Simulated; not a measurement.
Input:

Input:
```yaml
crystal:
  periodic: [false, false, false]
  atoms:
    - {symbol: O, position_ang: [-1.70661122, 0.00559744, -0.04848578]}
    - {symbol: C, position_ang: [-0.62544763, -0.50963170, 0.24798148]}
    - {symbol: C, position_ang: [0.73169644, 0.18445807, -0.07625975]}
    - {symbol: O, position_ang: [1.85185944, 0.12879404, -0.01743342]}
    - {symbol: H, position_ang: [-1.79947861, 0.87590996, -0.50297673]}
basis:
  gaussian:
    orbitals: aug-cc-pVDZ
total_charge: 1
magnetization: {spin_polarized: false}
correlation: {method: ccsd_t, electrons: outside_noble_gas}
output: {forces: true}
```

**Question.** What final total energy does it print?

**Answer.** -226.31468 Eh (CCSD(T)/aug-cc-pVDZ). The basis has 101 functions. The run takes roughly 30 core-seconds.
